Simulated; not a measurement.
A nudged elastic band was laid between two geometries of AlGeH$_{5}$Te (8 atoms, charge 0, multiplicity 1).

Method: RKS B3LYP-D4/def2-mTZVP.

```
movable images  : 7
climbing image  : yes
spring          : 5.0 eV/Å²
optimiser       : quadratic models (default)
start path      : through a guess of the saddle point
force threshold : 0.05 eV/Å
iteration limit : 60
end points      : relaxed
```

First end point:

```xyz
8
Properties=species:S:1:pos:R:3
Ge -0.996 1.274 -0.160
Al 0.886 -0.325 0.015
Te 0.242 -2.759 0.379
H -2.360 0.585 0.058
H -1.049 1.951 -1.549
H -0.894 2.414 0.879
H 2.419 0.052 -0.076
H 1.843 -3.249 0.397
```

Last end point:

```xyz
8
Properties=species:S:1:pos:R:3
Ge -0.923 0.991 -0.107
Al -0.746 -1.443 0.315
Te -0.551 -3.742 0.717
H -2.400 1.415 -0.204
H -0.215 1.346 -1.427
H -0.254 1.772 1.040
H 2.589 0.163 -0.281
H 2.593 -0.558 -0.108
```

Q: Which bonds break or form, and what moves?

A: Bonds broken: Al2–H7, Te3–H8. Bonds formed: H7–H8. AlGeH5Te becomes AlGeH3Te + H2.

Q: Give the energies along the band, and the barrier.

A: It converged. The highest image is number 3 of 0 to 8, 144.2 kJ/mol above the first end and 102.9 kJ/mol above the last; the last end lies 41.4 kJ/mol above the first. A vibrational analysis at the climbing image gives one clearly imaginary mode, 1210i cm⁻¹: a first-order saddle point. The orbitals stay closed-shell, which can raise the energy where a bond breaks towards radicals; this wasn't checked here.

```tsv
image	path coordinate (Å)	energy (kJ/mol)	Al2–H7 (Å)	Te3–H8 (Å)	H7–H8 (Å)
0	0.00	0.0	1.58	1.67	3.38
1	0.78	7.9	1.58	1.67	2.87
2	1.57	50.8	1.58	1.69	2.03
3	2.35	144.2	1.74	2.07	1.07
4	2.97	85.6	2.24	2.71	0.77
5	3.59	53.1	2.85	3.21	0.75
6	4.21	43.0	3.45	3.66	0.74
7	4.83	41.6	3.67	4.12	0.74
8	5.46	41.4	3.75	4.55	0.74
```

Q: What is the geometry of the highest image?

A: 
```xyz
8
Properties=species:S:1:pos:R:3
Ge -0.994 1.243 -0.162
Al 0.314 -0.851 0.088
Te 0.621 -3.267 0.254
H -2.503 0.945 -0.073
H -0.700 1.893 -1.530
H -0.622 2.254 0.941
H 2.033 -0.606 0.185
H 1.943 -1.668 0.241
```

Q: What are the harmonic wavenumbers there?

A: 1210i, 64, 90, 127, 197, 415, 429, 483, 778, 815, 870, 885, 885, 1384, 1577, 2107, 2122, 2129 cm⁻¹.

The band took 19 iterations and roughly 12 core-minutes.

The run took 6.5 min on 2 threads of AMD EPYC 7R43 64-Core Processor (Zen 3) (shared host), peak memory 0.29 GiB.
